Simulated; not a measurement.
Problem. These are the eigenvalues of the occupied orbitals of an atom or ion with whole-number occupations (eV). Method: Dirac Kohn-Sham, PBE, spin-unpolarised, spherical densities, finite nucleus; Fermi nuclear charge, rms radius of each element as measured or else 0.836 A^(1/3) + 0.57 fm; computed with a radial shooting solver on a logarithmic mesh with Libxc functionals.

orbital  eigenvalue
1s1/2     -165157.2
2s1/2     -32712.30
2p1/2     -31781.50
2p3/2     -23810.76
3s1/2     -8649.017
3p1/2     -8203.599
3p3/2     -6300.953
3d3/2     -5602.716
3d5/2     -5255.856
4s1/2     -2414.429
4p1/2     -2201.270
4p3/2     -1671.507
4d3/2     -1337.772
4d5/2     -1247.467
4f5/2     -808.1003
4f7/2     -782.1883
5s1/2     -615.5876
5p1/2     -523.7721
5p3/2     -379.4225
5d3/2     -245.4186
5d5/2     -224.4407
6s1/2     -130.3975
6p1/2     -100.4654
6p3/2      -74.6988
5f5/2      -71.9686
5f7/2      -68.2462
6d3/2      -41.3559
6d5/2      -39.2308

Which element is it, and in what charge state? The configuration may be excited. Open shells, if any, are shared by 2j + 1.

Solution. Z = 106, seaborgium, charge +4: Sg4+ in [Rn] 5f14 6d2. The list shows which subshells hold electrons but not how many an open one holds; the 1s level, -6069.4 hartree, gives Z - s = 110.2 by -(Z - s)^2/2, which with screening and relativity narrows Z to a few neighbours, and the depths of the outer levels then fix element, charge and occupations together.

The calculation behind this took 0.22 s (wall time) on one thread (processor not recorded).
